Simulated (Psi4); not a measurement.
FLi, charge +1, doublet, geometry from GFN2-xTB (such geometries of metal compounds can be far from the true shape) (a state made from the parent by changing its charge; the spin is typed, not shown lowest).

Here is a job for Psi4.
```
memory 2 GB

molecule {
1 2
Li   -0.00000000   -0.00000000   -1.65974449
F     0.00000000    0.00000000    0.55324816
}

set {
  basis def2-svp
  reference uks
}

energy('bhhlyp')
print_variables()
```

Task: Estimate the <S^2> that Psi4 with BHHLYP/def2-SVP returns for this input.

Result: 0.752

Task: What is the computed total energy (BHHLYP/def2-SVP)?

Result: -106.9075 Eh

These values belong to the state on which the SCF converged, which isn't shown to be the lowest.
